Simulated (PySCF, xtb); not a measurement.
Al(H)3(SH2) (AlH5S), SMILES S.[AlH3] (of its parts, which are bonded in the computed structure), neutral, multiplicity 1.

Harmonic wavenumbers (cm⁻¹) from GFN2-xTB (xtb) at its own minimum, in rising order: 110, 260, 287, 335, 436, 467, 751, 759, 763, 1120, 1643, 1696, 1716, 2405, 2411.

Problem. What does PBE0-D3(BJ)/def2-TZVP run with PySCF give at its own minimum? (An estimate is asked for; the answer gives what the named calculation found.)

Solution. 130, 235, 286, 321, 528, 590, 721, 762, 769, 1200, 1876, 1883, 1887, 2708, 2721. Paired by order, the mean absolute difference is 107 cm⁻¹ and the zero-point energies are 21.7 and 23.8 kcal/mol.
